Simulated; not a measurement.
# Abstraction of Cl: CH2ClF + GeH(CH3)Cl → CH2F + GeH(CH3)Cl2

Species: CH2ClF (chlorofluoromethane) `FCCl`, singlet; GeH(CH3)Cl, doublet; CH2F `[CH2]F`, doublet; GeH(CH3)Cl2, singlet. A radical takes Cl: the energy is the difference in strength between the C–Cl bond broken and the Ge–Cl bond made.

Shapes, held fixed at every level: PBE0-D4/def2-TZVP. Programs: an electronic-structure code. The zero-point and thermal change to 298 K, harmonic and unscaled (PBE0-D4/def2-TZVP), is -6.7 kJ/mol.

| level | kind | ΔH(298 K) (kJ/mol) | less CCSD(T)/def2-TZVPP |
| --- | --- | --- | --- |
| SPW92/def2-TZVPP | LDA | -34.4 | +32.6 |
| B3LYP-D4/def2-TZVPP | global hybrid | -60.2 | +6.8 |
| BHLYP-D4/def2-TZVPP | global hybrid | -74.2 | -7.2 |
| wB97M-V/def2-TZVPP | range-separated hybrid | -57.5 | +9.5 |
| wB97X-V/def2-TZVPP | range-separated hybrid | -65.1 | +1.9 |
| CCSD(T)/def2-SVP | coupled cluster or CI | -67.7 | -0.7 |
| CCSD/def2-TZVPP | coupled cluster or CI | -70.0 | -3.0 |
| CCSD(T)/def2-TZVPP | coupled cluster or CI | -67.0 | 0.0 |

The highest level, CCSD(T)/def2-TZVPP, gives ΔH(298 K) = -67.0 kJ/mol; the levels span -74.2 to -34.4. The column of differences is taken from that level and isn't an error. No measured value is set beside it here. Open shells run unrestricted unless RO is named. Relativity is left out for Ge unless named. Correlated rows may include outer-core shells of Ge, which these sets cover unevenly.

Timing: 32 timed runs behind this (inputs of 4 to 8 atoms) needed 0.35 s to 2.4 min of wall time each (median 2.4 s), on 2 to 4 threads of AMD EPYC 9R45 or Arm Neoverse V2 (where recorded). Of these: BHLYP-D4/def2-TZVPP single point (4 runs), 0.6 to 3.4 s each; PBE0-D4/def2-TZVP vibrational analysis (4 runs), 8 to 66 s each. This isn't a like-for-like benchmark. Some hosts were shared, and the program was a development build.
